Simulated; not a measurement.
The nuclear charge of neutral astatine is varied continuously with 85 electrons held in [Hg] 6p5. Calculated with a radial shooting solver on a logarithmic mesh with Libxc functionals: scalar-relativistic Kohn-Sham, PBE, spin-polarised, spherical densities, finite nucleus; open shells are filled with parallel spins first (spin-orbit coupling, left out, can overturn this in heavy ions); Fermi nuclear charge, rms radius 5.5391 fm. By the Hellmann-Feynman theorem dE/dZ = E(electron-nucleus)/Z, the electronic potential at the nucleus (averaged over a nucleus of fixed radius). The scalar-relativistic energy here is not variational (the density holds large components alone), so the two differ by a part that grows with Z.

Z	E (hartree)	E(electron-nucleus)/Z (hartree)	HOMO	e(HOMO) (eV)	<r> HOMO (bohr)
84.75	-22690.1345	-670.526	6p	-4.343	2.746
85	-22859.9425	-673.697	6p	-6.354	2.646
85.25	-23030.5649	-676.874	6p	-8.495	2.560
85.5	-23202.0034	-680.056	6p	-10.754	2.484
85.75	-23374.2597	-683.244	6p	-13.123	2.415
86	-23547.3354	-686.439	6p	-15.596	2.353

The central difference of E at Z = 85 is -680.861 hartree, to compare with the third column; the second derivative is -13 hartree.

Timing: 6 timed runs behind this needed 0.36 to 0.4 s of wall time each (median 0.38 s), on one thread (processor not recorded).
